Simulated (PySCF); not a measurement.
Here is a job for PySCF.
```python
from pyscf import gto, scf, dft

mol = gto.Mole()
mol.atom = '''
    C     0.00000000    0.00000000    0.00000000
    H     1.08014530   -0.22160089    0.00160170
    H    -0.73197963   -0.82463006   -0.00380554
    H    -0.34816567    1.04623095    0.00220384
'''
mol.basis = 'def2-tzvp'
mol.charge = 1
mol.verbose = 5
mol.build()

mf = dft.RKS(mol)
mf.xc = 'camb3lyp'
mf.kernel()
mf.analyze()
```

**Question.** What does this run give for the HOMO energy, number of basis functions, HOMO-LUMO gap, total energy, nuclear repulsion energy?

**Answer.** 
| Quantity | Result |
|---|---|
| HOMO energy | -23.10 eV |
| number of basis functions | 49 |
| HOMO-LUMO gap | 11.53 eV |
| total energy | -39.4626 Eh |
| nuclear repulsion energy | 9.4697 Eh |
